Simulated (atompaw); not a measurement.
# Pseudopotential generation for Am: PAW (atompaw), PBE, scalar-relativistic.

Am, PAW, made with atompaw 4.2.0.5 (PBE, scalar-relativistic). Core [Xe] 4f14 5d10, reference 5f7 6s2 6p6 6d0 7s2 7p0. Waves: 6s (bound): rc 2.65 bohr; 7s (bound): rc 3.00 bohr; 6p (bound): rc 3.00 bohr; 7p (bound, empty): rc 3.00 bohr; 6d (bound, empty): rc 3.00 bohr; 6d channel at 0.4 Ry: rc 3.00 bohr; 5f (bound): rc 3.00 bohr; 5f channel at 0.95 Ry: rc 1.60 bohr. Local part: troulliermartins scheme with l = 4 at 1 Ry, radius 2.65 bohr. Core correction: smooth core density matched at 2.95 bohr. Augmentation charge: sinc compensation charge, radius 2.70 bohr; PAW radius 3.00 bohr; waves and projectors: custom rrkj vanderbiltortho.

(1) Does this generation succeed?

Answers

(1) No. atompaw 4.2.0.5 stopped with "atompaw: The overlap operator has at least one negative eigenvalue!": the overlap operator built from these waves and projectors is not positive definite.

The atompaw run behind this lasted 10 s of wall time on one thread (processor not recorded).
